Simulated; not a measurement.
Results of a calculation; reference values are marked as such.
All-electron atom: Fm LVI in [Kr] 4d9.

Code: a radial shooting solver on a logarithmic mesh with Libxc functionals. Model: scalar-relativistic Kohn-Sham, r2SCAN, spin-polarised, spherical densities, finite nucleus; open shells are filled with parallel spins first (spin-orbit coupling, left out, can overturn this in heavy ions); meta-GGA in the generalised Kohn-Sham scheme; Fermi nuclear charge, rms radius 5.89 fm (estimated from 0.836 A^(1/3) + 0.57 fm).

Energy parts (eV):
part                       energy
total                  -883851.10
kinetic                1092812.05
electron-nucleus      -2141987.73
Hartree                 177015.17
exchange-correlation    -11690.59

Orbitals (lengths in bohr, moments of r in powers of bohr; <r^-3> diverges for s and p1/2):
| orbital | occ. | eigenvalue (eV) | <r^-3> |
|---|---|---|---|
| 1s up | 1 | -145590.3 | - |
| 1s down | 1 | -145590.3 | - |
| 2s up | 1 | -30495.58 | - |
| 2s down | 1 | -30493.27 | - |
| 2p up | 3 | -25074.53 | 68370 |
| 2p down | 3 | -25072.51 | 68380 |
| 3s up | 1 | -9995.384 | - |
| 3s down | 1 | -9994.851 | - |
| 3p up | 3 | -8504.333 | 17570 |
| 3p down | 3 | -8503.659 | 17570 |
| 3d up | 5 | -7394.409 | 1789 |
| 3d down | 5 | -7392.770 | 1789 |
| 4s up | 1 | -4465.177 | - |
| 4s down | 1 | -4460.555 | - |
| 4p up | 3 | -3933.360 | 5759 |
| 4p down | 3 | -3928.885 | 5753 |
| 4d up | 5 | -3491.283 | 578.5 |
| 4d down | 4 | -3486.698 | 578.3 |

The highest occupied level is 4d down at -3486.7 eV. Spin moment in Bohr magnetons: 1.

Timing: the run behind this took 0.17 s of wall time on one thread (processor not recorded).
